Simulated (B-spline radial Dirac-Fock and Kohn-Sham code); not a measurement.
Method: Dirac-Fock ΔSCF + Breit + QED. Computed with a B-spline atomic structure program. Correlation energy is missing from these numbers.

Question: An atom or ion in its tabulated ground configuration has these computed binding energies (the last is its least bound level). Which is it?

```csv
level,binding energy (eV)
L1,27516.8
L2,26621.8
L3,21684.9
M2,8360.9
M4,6565.9
N2,3569.5
"N6,7",2507.6
```

Answer: Bk⁴⁸⁺: Z = 97 with 49 electrons, [Kr] 4d10 4f3.

Question: An atom or ion in its tabulated ground configuration has these computed binding energies (the last is its least bound level). Which is it?

| level | binding energy (eV) |
| --- | --- |
| 1s | 108952.4 |
| 2s | 25931.4 |
| 2p1/2 | 25308.6 |
| 2p3/2 | 22331.0 |

Answer: Fr⁷⁷⁺: Z = 87 with 10 electrons, [He] 2s2 2p6. The hydrogen-like estimate √(E/Ry) = 89.5 for the K level lies 2.5 above Z (screening lowers it, relativity raises it); the outermost level, at 22331.0 eV, fixes the charge.

Question: An atom or ion in its tabulated ground configuration has these computed binding energies (the last is its least bound level). Which is it?

```
level  binding energy (eV)
    K               9662.0
   L1               2080.2
 L2,3               1998.3
```

Answer: Ni²²⁺: Z = 28 with 6 electrons, [He] 2s2 2p2. The hydrogen-like estimate √(E/Ry) = 26.6 for the K level lies 1.4 below Z; the outermost level, at 1998.3 eV, fixes the charge.

Question: An atom or ion in its tabulated ground configuration has these computed binding energies (the last is its least bound level). Which is it?

```
level  binding energy (eV)
    K              60590.1
   L1              12768.6
   L2              12300.7
   M1               4830.0
   M2               4636.4
   M3               4409.6
 M4,5               4135.6
```

Answer: Er⁴⁸⁺: Z = 68 with 20 electrons, [Ar] 3d2. The hydrogen-like estimate √(E/Ry) = 66.7 for the K level lies 1.3 below Z (screening lowers it, relativity raises it); the outermost level, at 4135.6 eV, fixes the charge.

Question: An atom or ion in its tabulated ground configuration has these computed binding energies (the last is its least bound level). Which is it?

| level | binding energy (eV) |
| --- | --- |
| K | 25834.5 |
| L1 | 5047.2 |
| L2 | 4779.4 |
| M1 | 1849.6 |
| M2,3 | 1724.6 |

Answer: Pd²⁹⁺: Z = 46 with 17 electrons, [Ne] 3s2 3p5. The hydrogen-like estimate √(E/Ry) = 43.6 for the K level lies 2.4 below Z (screening lowers it, relativity raises it); the outermost level, at 1724.6 eV, fixes the charge.
